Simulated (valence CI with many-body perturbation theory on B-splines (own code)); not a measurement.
# From CI to CI+MBPT in Fm LII

Calculated by configuration interaction combined with many-body perturbation theory (CI+MBPT): three valence electrons over a frozen Dirac-Fock core [Kr] 4d10, radial functions for each j: 8 s, 8 p, 9 d, 9 f, 6 g, 3 h, 2 i, with the one-electron correlation potential Σ1, the two-electron term Σ2, the three-electron term Σ3, Breit, model QED; selected CI, second order for the rest, scaled by the run's own slope (own B-spline code, finite nucleus).

The last digits are not significant, and no measured levels were compared; by estimate large intervals hold to a few tenths of a per cent, small ones and those within an open d or f shell to about a per cent. Core correlation moves these levels by up to 8100 cm⁻¹, and in measured spectra 5 to 20 % of such shifts remained as error; rates that hang on mixing are uncertain with them. Only levels of the ground parity were solved; by the run's estimate the other parity begins above the list, which can be wrong where configurations are misplaced.

Each rung adds one term. CI alone is the Dirac-Coulomb CI over the frozen core; QED comes last and gives the full result, which names the levels. Energies are above (4f5/2^3) J=9/2 on the same rung, in eV.

Levels are named by their leading jj configuration (3d3/2^4 stands for four electrons in 3d with j = 3/2), which in mixed levels can hold well under half, so a name can repeat and another be missing. Letters in brackets count levels of one name in rising energy.

| Level | CI alone | Σ1 | Σ2 | Σ3 | Breit | QED | Full |
| --- | --- | --- | --- | --- | --- | --- | --- |
| (4f5/2^3) J=3/2 | 8.426 | +0.0113 | -0.5922 | +0.0799 | +0.3874 | +0.0010 | 8.314 |
| (4f5/2^3) J=5/2 | 13.866 | +0.0222 | -0.6517 | +0.0367 | +0.4064 | +0.0040 | 13.683 |
| (4f5/2^2 4f7/2) J=11/2 [a] | 21.917 | +0.1711 | +0.2578 | +0.0172 | -0.7827 | +0.0846 | 21.665 |
| (4f5/2^2 4f7/2) J=9/2 [a] | 26.361 | +0.1738 | +0.0783 | -0.0256 | -0.6646 | +0.0832 | 26.006 |
| (4f5/2^2 4f7/2) J=13/2 | 29.727 | +0.1879 | +0.0706 | +0.0195 | -1.1683 | +0.0890 | 28.925 |
| (4f5/2^2 4f7/2) J=5/2 [a] | 29.474 | +0.1805 | -0.2355 | +0.0251 | -0.3629 | +0.0850 | 29.166 |
| (4f5/2^2 4f7/2) J=3/2 [a] | 29.590 | +0.1810 | -0.2359 | +0.1422 | -0.2893 | +0.0852 | 29.473 |
| (4f5/2^2 4f7/2) J=7/2 [a] | 30.013 | +0.1813 | -0.0903 | -0.0301 | -0.5664 | +0.0851 | 29.593 |
| (4f5/2^2 4f7/2) J=15/2 | 34.107 | +0.1922 | -0.1552 | +0.0235 | -1.4114 | +0.0886 | 32.845 |
| (4f5/2^2 4f7/2) J=7/2 [b] | 33.812 | +0.1906 | -0.3959 | +0.0280 | -0.3583 | +0.0880 | 33.364 |
| (4f5/2^2 4f7/2) J=1/2 | 36.380 | +0.1899 | -0.6319 | +0.1467 | -0.3165 | +0.0855 | 35.854 |
| (4f5/2^2 4f7/2) J=5/2 [b] | 36.393 | +0.1867 | -0.6532 | +0.0889 | -0.2128 | +0.0839 | 35.887 |
| (4f5/2^2 4f7/2) J=3/2 [b] | 36.531 | +0.1882 | -0.6465 | +0.1113 | -0.2795 | +0.0849 | 35.990 |
| (4f5/2^2 4f7/2) J=11/2 [b] | 37.222 | +0.1927 | -0.4939 | +0.1111 | -0.9019 | +0.0869 | 36.217 |
| (4f5/2^2 4f7/2) J=9/2 [b] | 40.204 | +0.2091 | -0.6488 | +0.0323 | -0.7645 | +0.0937 | 39.126 |
| (4f5/2 4f7/2^2) J=13/2 [a] | 47.506 | +0.3398 | +0.3829 | +0.0172 | -1.5721 | +0.1656 | 46.839 |
| (4f5/2^2 4f7/2) J=7/2 [c] | 51.803 | +0.2817 | -0.6865 | +0.0668 | -0.6033 | +0.1215 | 50.984 |
| (4f5/2 4f7/2^2) J=9/2 [a] | 51.749 | +0.3494 | +0.1785 | -0.0313 | -1.3111 | +0.1683 | 51.103 |
| (4f5/2 4f7/2^2) J=15/2 | 53.359 | +0.3563 | +0.1708 | +0.0342 | -1.9507 | +0.1713 | 52.141 |

The middle columns are the shifts that each term adds.

**Question.** How does the ionisation energy move along the ladder, and which term matters most?

**Answer.** CI alone 2809.2, + Σ1 2813.2, + Σ2 2820.8, + Σ3 2820.9, + Breit 2819.7, + QED 2819.9 eV. The largest step is Σ2, 7.6 eV. NIST lists 2760 ± 140 eV (theoretical).

Timing: the calculation behind this took 94 s on one thread of Intel Xeon at 2.3 GHz. The host was shared with other jobs.
